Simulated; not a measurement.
Effect of the nuclear size on neutral actinium, [Rn] 6d1 7s2. Calculated with a radial shooting solver on a logarithmic mesh with Libxc functionals: Dirac Kohn-Sham, PBE, spin-unpolarised, spherical densities, finite nucleus; open shells fill j = l - 1/2 first; Fermi nuclear charge, rms radius 5.6697 fm. The rms radius is varied about that value; shifts are against it.

| rms radius (fm) | total energy shift (eV) | density at nucleus (e/bohr^3) | 1s1/2 shift (meV) | 2s1/2 shift (meV) | 6s1/2 shift (meV) | 6p1/2 shift (meV) | 7s1/2 shift (meV) | 6d3/2 shift (meV) | 7p1/2 (empty) shift (meV) |
|---|---|---|---|---|---|---|---|---|---|
| 5.063 | -53.8 | 5.142e+06 | -21000 | -3430 | -8.49 | 1.00 | -0.629 | 0.803 | 0.354 |
| 5.3692 | -27.0 | 4.986e+06 | -10500 | -1720 | -4.26 | 0.503 | -0.316 | 0.403 | 0.178 |
| 5.6697 | 0 | 4.846e+06 | 0.000 | 0.000 | 0.000 | 0.000 | 0.000 | 0.000 | 0.000 |
| 6.2253 | 51.7 | 4.614e+06 | 20200 | 3300 | 8.16 | -0.962 | 0.605 | -0.773 | -0.340 |
| 6.832 | 111 | 4.394e+06 | 43300 | 7060 | 17.5 | -2.06 | 1.30 | -1.65 | -0.728 |

Slopes of the eigenvalues against <r^2> in GHz/fm^2, as finite differences over the two radii next to the reference (eigenvalue slopes, not the field-shift constants of lines): 1s1/2 749000, 2s1/2 122000, 6s1/2 303, 6p1/2 -35.7, 7s1/2 22.4, 6d3/2 -28.7, 7p1/2 (empty) -12.6.

Time and hardware: 5 timed runs behind this took 0.28 s of wall time each, on one thread of Arm Neoverse N1. The hosts were shared, so the times are rough.
